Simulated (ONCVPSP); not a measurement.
## An all-electron radial function and its pseudo partner (astatine (At))

Columns: radius, all-electron u(r) and pseudo u(r) of the 5s shell (level -195.76 eV) of astatine in the configuration [Kr] 4d10 4f14 5s2 5p6 5d10 6s2 6p4; LDA (Perdew-Wang 92), scalar-relativistic, ONCV scheme, ONCVPSP 4.0.1.

```
r (bohr)  all-electron  pseudo
   0.082        0.1845  0.0849
   0.165        0.2529  0.1966
   0.248       -0.6490  0.3499
   0.330       -0.6901  0.5415
   0.413       -0.1056  0.7583
   0.495        0.5590  0.9661
   0.578        1.0505  1.1381
   0.660        1.3037  1.2446
   0.742        1.3669  1.2756
   0.825        1.3020  1.2317
   0.908        1.1659  1.1274
   0.990        1.0026  0.9868
   1.072        0.8370  0.8323
   1.155        0.6817  0.6806
   1.238        0.5457  0.5453
   1.320        0.4323  0.4320
   1.402        0.3389  0.3386
   1.485        0.2626  0.2624
   1.568        0.2020  0.2019
   1.650        0.1550  0.1549
   1.733        0.1180  0.1179
   1.815        0.0898  0.0897
   1.898        0.0678  0.0678
   1.980        0.0513  0.0512
   2.062        0.0387  0.0386
   2.145        0.0290  0.0290
```

Q: How many radial nodes do the two functions have?

A: The all-electron 5s function has n − l − 1 = 4 (the table is too coarse to show those close to the nucleus); the pseudo-wave has 0, since the states of the same l below it are removed with the core.

Q: At about which radius was the pseudo-wave matched?

A: 1.40 bohr. The columns agree to 0.0005 from 1.24 bohr on; several derivatives are matched, so the curves merge somewhat inside the radius.

Q: Where does each function peak?

A: Outermost all-electron maximum near 0.74 bohr, pseudo maximum near 0.74 bohr (to the table’s step).

Q: Is the pseudo-wave norm-conserving?

A: Yes: the ONCV scheme keeps the norm inside the radius equal to the all-electron one, which fixes the energy derivative of the logarithmic derivative at the level.

Time and hardware: the ONCVPSP run behind this took 6.2 s of wall time on one thread (processor not recorded).
